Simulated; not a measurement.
A set of 12 reactions (group exchange), with CCSD(T)/CBS values in kJ/mol:

| reaction | ΔE |
| --- | --- |
| `[NH2][GeH2][SiH2]F` + `O=C=NCO` → `O=C=N[SiH2]F` + `[NH2][GeH2][CH2]O` | -132.8 |
| `NCOC=O` + `C#CC` → `C#CCCN` + `O=CO` | -12.0 |
| `BCCCCl` + `O[SiH]1BO1` → `B[SiH]1BO1` + `OCCCCl` | 192.5 |
| `CN(C)B[SiH3]` + `CSCN` → `NCS[SiH3]` + `CBN(C)C` | -100.7 |
| `C=NBCCl` + `C=CF` → `C=C(F)CCl` + `BN=C` | 28.0 |
| `CBB(C)F` + `CCl` → `CB(F)CCl` + `BC` | -29.5 |
| `CBNCO` + `OBCO` → `CBBO` + `OCNCO` | 210.5 |
| `C[NH][Zr]([OH])([F])[Cl]` + `CSC[SeH]` → `[OH][Zr]([F])([Cl])[SeH]` + `CNCSC` | -16.3 |
| `CC[SiH2]Br` + `C=[N][AlH2]` → `C=[N][AlH][SiH2]Br` + `CC` | -11.4 |
| `CBB(C)F` + `C=C(C)F` → `CBBF` + `C/C=C(/C)F` | 46.7 |
| `C[CH2][GeH2][SiH3]` + `[SiH3][SiH2][SiH2][SiH3]` → `[SiH3][SiH2][SiH2][SiH2][GeH2][SiH3]` + `CC` | -53.5 |
| `CBCCF` + `OC(F)F` → `CBC(O)(F)F` + `CCF` | 20.6 |

Gas-phase electronic energies from the program, PBE0-D4/def2-TZVP geometries. CBS: MP2 limit from def2 TZ/QZ plus the TZ coupled-cluster correction, frozen cores. This one scheme is used for every species. Functionals use def2-TZVPP. Elements past krypton have def2 core potentials. For Br, Ge, Se, Zr outer-core shells are correlated without core-valence functions, which leaves a few kJ/mol of doubt a bond. Scalar relativity is left out up to krypton. Each species was taken in one conformer, which may not be the lowest.

Task: Give the mean, mean absolute and largest difference (level minus CCSD(T)/CBS, kJ/mol) for: PBE-D4, r2SCAN-D4, ωB97X-V, ωB97M-V, B2PLYP, PBE, r2SCAN, PBE0, HF/def2-TZVPP, MP2/def2-TZVPP, HF/def2-QZVPP, MP2/def2-QZVPP, SCS-MP2/def2-QZVPP, MP2/CBS(def2). (Estimate.)

Result: Computed: 
```json
{"level": "PBE-D4", "mean": "-1.5", "mean absolute": "9.5", "largest": "-27.8"}
{"level": "r2SCAN-D4", "mean": "-1.0", "mean absolute": "4.9", "largest": "-11.2"}
{"level": "ωB97X-V", "mean": "0.5", "mean absolute": "3.1", "largest": "8.3"}
{"level": "ωB97M-V", "mean": "0.9", "mean absolute": "2.4", "largest": "6.7"}
{"level": "B2PLYP", "mean": "1.1", "mean absolute": "2.1", "largest": "6.9"}
{"level": "PBE", "mean": "-0.7", "mean absolute": "9.3", "largest": "-28.6"}
{"level": "r2SCAN", "mean": "-0.7", "mean absolute": "4.8", "largest": "-11.4"}
{"level": "PBE0", "mean": "-0.5", "mean absolute": "5.9", "largest": "16.1"}
{"level": "HF/def2-TZVPP", "mean": "1.0", "mean absolute": "6.2", "largest": "17.9"}
{"level": "MP2/def2-TZVPP", "mean": "1.0", "mean absolute": "4.9", "largest": "13.0"}
{"level": "HF/def2-QZVPP", "mean": "1.2", "mean absolute": "6.5", "largest": "18.5"}
{"level": "MP2/def2-QZVPP", "mean": "1.0", "mean absolute": "5.2", "largest": "15.6"}
{"level": "SCS-MP2/def2-QZVPP", "mean": "1.4", "mean absolute": "4.2", "largest": "11.5"}
{"level": "MP2/CBS(def2)", "mean": "0.9", "mean absolute": "5.2", "largest": "16.6"}
```

The largest T1 diagnostic in the set is 0.021, for `B[SiH]1BO1` (customary mark 0.02).

CCSD(T)/CBS is a level of theory with its own doubt, and the functionals carry their triple-zeta basis error, so these figures describe this set and don't rank the functionals.

Wall times of runs on species here (5 to 20 atoms): PBE-D4/def2-TZVPP single point (46 runs), 0.7 to 12 s each on 2 to 4 threads, plus one NVIDIA H100 GPU for 3 of the runs; r2SCAN-D4/def2-TZVPP single point (46 runs), 1.1 to 18 s each on 2 to 4 threads, plus one NVIDIA H100 GPU for 3 of the runs; B97M-V/def2-TZVPP single point (29 runs), 1.8 to 29 s each on 2 to 4 threads, plus one NVIDIA H100 GPU for 2 of the runs; MP2/def2-QZVPP single point (41 runs), 4.9 to 65 s each on 2 to 4 threads, plus one NVIDIA H100 GPU for 5 of the runs; CCSD(T)/def2-TZVPP single point (46 runs), 3 s to 10 min each on 2 to 4 threads, plus one NVIDIA H100 GPU for 5 of the runs; CCSD(T)/def2-QZVPP single point (4 runs), 6.5 s to 8 min each on 2 threads, plus one NVIDIA H100 GPU for one of the runs. They ran on various AMD EPYC, Arm Neoverse and Intel Xeon processors (where recorded). Some hosts and some GPUs were shared, and the program was a development build.
